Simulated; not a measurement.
cis-Si(SMe2)2F4 (C₄H₁₂F₄S₂Si). Charge 0, multiplicity 3. Geometry PBE-D4/def2-SVP, that of the neutral singlet; atoms count from 1.

Cartesian coordinates in Å:
```
Si -0.616 0.070 0.746
S 1.889 0.289 0.357
C 2.485 -0.822 1.664
C 2.166 1.905 1.139
H 1.930 -0.610 2.597
H 3.577 -0.700 1.799
H 2.249 -1.847 1.329
H 1.632 1.931 2.108
H 3.250 2.087 1.262
H 1.721 2.656 0.462
F -2.262 -0.119 0.772
S -0.740 -0.420 -1.748
C -2.029 0.770 -2.216
C -1.706 -1.957 -1.696
H -2.853 0.715 -1.480
H -2.382 0.564 -3.244
H -1.561 1.769 -2.160
H -2.552 -1.826 -0.996
H -2.052 -2.223 -2.713
H -1.029 -2.735 -1.302
F -0.307 0.410 2.338
F -0.593 1.647 0.184
F -0.217 -1.555 0.796
```

At PBE0-D4/def2-TZVP a singlet of charge 0 lies 5.73 eV below the triplet at the same geometry.

Question: Estimate the Mulliken populations from the PBE0/def2-TZVP orbitals of the program.

Answer: 
```tsv
atom	charge (e)	spin (α − β)
Si1	0.86	0.03
S2	-0.05	1.50
C3	-0.26	-0.01
C4	-0.26	-0.01
H5	0.14	0.08
H6	0.12	0.05
H7	0.13	0.03
H8	0.14	0.08
H9	0.12	0.05
H10	0.13	0.03
F11	-0.36	0.00
S12	0.02	0.09
C13	-0.35	-0.01
C14	-0.35	-0.01
H15	0.17	0.00
H16	0.14	0.00
H17	0.16	0.01
H18	0.17	0.00
H19	0.14	0.00
H20	0.16	0.01
F21	-0.34	0.02
F22	-0.32	0.02
F23	-0.32	0.02
```
Mulliken values and Mayer orders depend strongly on the basis.

Question: Where does the spin sit?

Answer: Summed by element: Si 0.03, S 1.59, C -0.06, H 0.37, F 0.06, of 2 unpaired in all. Largest on single atoms: S2 1.50, S12 0.09, H8 0.08.

Question: And the Mayer bond orders between bonded heavy atoms (over 0.3)?

Answer: Si1–S2 0.41 (2.54 Å); Si1–F11 1.02 (1.66 Å); Si1–S12 0.56 (2.54 Å); Si1–F21 1.04 (1.66 Å); Si1–F22 0.98 (1.67 Å); Si1–F23 0.98 (1.67 Å); S2–C3 0.59 (1.82 Å); S2–C4 0.59 (1.82 Å); S12–C13 0.98 (1.82 Å); S12–C14 0.98 (1.82 Å).
